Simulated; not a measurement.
input.yaml

```yaml
crystal:
  periodic: [false, false, false]
  atoms:
    - { symbol: Si, position_ang: [-0.408877, -0.095152, -0.49011] }
    - { symbol: Cl, position_ang: [1.446992, -1.036263, 0.670932] }
    - { symbol: F, position_ang: [-0.560536, -1.58933, -1.098267] }
    - { symbol: F, position_ang: [-1.970737, 0.150952, -0.165489] }
    - { symbol: H, position_ang: [0.183821, 0.723698, -1.556162] }
    - { symbol: H, position_ang: [1.239942, 0.249187, 1.342664] }
    - { symbol: Br, position_ang: [0.069294, 1.596909, 1.296431] }
magnetization:
  spin_polarized: true
basis:
  gaussian: { orbitals: def2-SVP }
hamiltonian:
  xc: pbe0
  dispersion: d4
md:
  timestep: 0.5
  n_steps: 200
  ensemble: nve
  temperature: 300.0
  initial_velocities: maxwell_boltzmann
  seed: 3994
```

Launched with:

```bash
$ dft run input.yaml --threads 4 --pin off --max-ram 5120MiB --backend cpu --events-out ev --progress --plain --runs-dir out
```

Hardware: 4 threads of Arm Neoverse N1, with other jobs on the host.

Task: Roughly how long does this run take, and how much memory?

Result: 15 min, with a peak of 0.39 GiB, for 201 ionic steps.
